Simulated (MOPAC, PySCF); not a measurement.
C5H8O2 with the pieces (SMILES) CC(=O)CC(C)=O, neutral singlet in the gas phase. 

Cartesian coordinates (Å):
```xyz
15

C     -2.1051    -0.6721     0.3510
C     -0.7906    -0.2002     0.9229
O     -0.2586    -0.7068     1.8842
C     -0.1059     0.9359     0.1535
C      0.7824     0.2799    -0.9106
C      2.1866    -0.0532    -0.4693
O      0.3404     0.0030    -2.0023
H     -2.4342    -1.5891     0.8562
H     -2.8665     0.1159     0.4771
H     -1.9957    -0.8383    -0.7332
H     -0.8440     1.5687    -0.3574
H      0.4944     1.5196     0.8644
H      2.6888    -0.6691    -1.2262
H      2.7545     0.8792    -0.3119
H      2.1534    -0.5734     0.5019
```
Charge 0, multiplicity 1.

All levels are single points at this geometry (B3LYP-D3(BJ)/def2-SVP); Pople sets use spherical d functions. Orbital energies aren't observables, and empty levels follow the basis.

```tsv
level	HOMO (eV)	LUMO (eV)	gap (eV)	dipole (D)	vertical IE, Delta-SCF (eV)
B3LYP-D3(BJ)/def2-TZVP in PySCF	-7.18	-1.58	5.60	1.62	9.34
PBE-D3(BJ)/def2-TZVP in PySCF	-5.85	-2.40	3.45	1.51	8.85
ωB97X-D3(BJ)/def2-TZVP in PySCF	-9.90	0.98	10.87	1.65	9.82
B3LYP/6-31G* in PySCF	-6.82	-1.21	5.62	1.52	9.11
HF/6-31G* in PySCF	-11.17	3.21	14.38	1.83	–
AM1 in MOPAC	-10.66	0.41	11.07	1.44	–
PM3 in MOPAC	-10.85	0.27	11.12	1.48	–
PM6 in MOPAC	-10.50	-0.02	10.48	1.80	–
PM7 in MOPAC	-10.46	0.17	10.63	1.75	–
```
